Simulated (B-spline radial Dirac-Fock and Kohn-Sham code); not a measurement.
Elastic scattering of 90.4 eV electrons by the free curium atom

Level of theory: relativistic (Dirac) partial waves in the static field of the Dirac-Fock atom with Furness-McCarthy exchange, without polarisation or absorption potentials; a radial B-spline solver. Below a few hundred eV the neglected polarisation potential matters, most of all at small angles.

```
θ (°)  dσ/dΩ (a₀²/sr)  Sherman function
    0             189             0.000
  0.5             188             0.000
    1             187             0.001
    2             183             0.002
    4             169             0.003
    8             123             0.007
   12            74.5             0.012
   16            38.8             0.019
   24            6.63             0.028
   32           0.380            -0.407
   45            1.63            -0.060
   60           0.678             0.170
   75           0.244             0.142
   90           0.716            -0.194
  105           0.447            -0.362
  120            1.61            -0.005
  135            1.27             0.076
  150           0.141            -0.103
  165            4.70            -0.026
  180            8.96             0.000
```

The total elastic cross section is 40.2 a₀², the first transport cross section 14.9 a₀² and the second, weighted with (3/2) sin²θ, 11.9 a₀². The mean deflection is ⟨1 − cos θ⟩ = 0.371, and 19 % of the collisions scatter beyond 90°.

On this grid of angles the cross section has minima near 32°, 75°, 105°, 150°, from interference among the few low partial waves with large phase shifts.

Values without a named source are computed, but for edge energies of neutral atoms, which are taken from tables.
